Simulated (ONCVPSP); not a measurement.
Logarithmic derivatives: chlorine (Cl), ONCV

```
Element                 : Cl (Z = 17)
Generator               : ONCVPSP 4.0.1
Type                    : optimised norm-conserving Vanderbilt (ONCV)
Functional              : LDA (Perdew-Wang 92)
Relativity              : scalar-relativistic
Frozen core             : [Ne]
Valence charge          : 7
Reference configuration : 3s2 3p3 (charge +2)
Partial waves           : 3s: rc 1.35 bohr, ncon 4, nbas 7, qcut 5.7 1/bohr, 2 projectors, debl 3.6 Ha; 3p: rc 1.35 bohr, ncon 3, nbas 6, qcut 5.6 1/bohr, 2 projectors, debl 0.6 Ha; d scattering state at 0.1 Ha: rc 1.20 bohr, ncon 4, nbas 8, qcut 6.7 1/bohr, 3 projectors, debl 0.25 Ha
Local potential         : polynomial inside 1.00 bohr (lpopt 1, dvloc0 0 Ha)
Core correction         : none
```

In the p channel the program set the typed energies aside and used -1.167, 0.250 Ha. In the d channel the program set the typed energies aside and used 0.050, 0.300, 0.550 Ha.

The phase is arctan(r·R′/R) of the radial function R(r), unwrapped; energies in Ha, scanned from -3 to 5 Ha. A pole is an energy at which the radial function vanishes at the test radius. The pseudo phase is shifted by a multiple of π to meet the all-electron one at the reference energy, and phase errors are pseudo minus all-electron; the curves can meet again beyond the range given. Levels narrower than the energy grid can be missing from the lists of poles.

| channel | radius (bohr) | reference energy (Ha) | poles, all-electron | poles, pseudo | unbroken range about the reference energy with phases within 0.05 rad | phase error 1 Ha above the reference energy (rad) |
| --- | --- | --- | --- | --- | --- | --- |
| s | 1.37 | -1.65 | 1.65 | 1.65 | the whole range | -0.000 |
| p | 1.37 | -1.17 | 2.18 | 2.17 | below 5.0 | +0.000 |
| d | 1.22 | 0.05 | 3.29 | 3.29 | the whole range | +0.000 |

Note: ghosts flagged at negative energy: d at -430.9 eV (a further GHOST(-) flag falls on a real empty level of the atom); GHOST(+) flags only above 600 eV. A true bound ghost makes a file unfit for plane-wave use.

Phases in the p channel:

```
E (Ha)  all-electron  pseudo
 -2.98         0.741   0.739
 -2.54         0.487   0.486
 -2.10         0.096   0.095
 -1.66        -0.383  -0.383
 -1.22        -0.781  -0.780
 -0.78        -1.040  -1.040
 -0.34        -1.205  -1.205
  0.10        -1.315  -1.315
  0.54        -1.394  -1.394
  0.98        -1.454  -1.454
  1.42        -1.503  -1.503
  1.86        -1.544  -1.545
  2.30        -1.581  -1.582
  2.74        -1.615  -1.618
  3.18        -1.649  -1.654
  3.62        -1.685  -1.693
  4.06        -1.724  -1.738
  4.50        -1.769  -1.794
  4.94        -1.826  -1.874
```

The ONCVPSP run behind this took 3.1 s of wall time on one thread (processor not recorded).
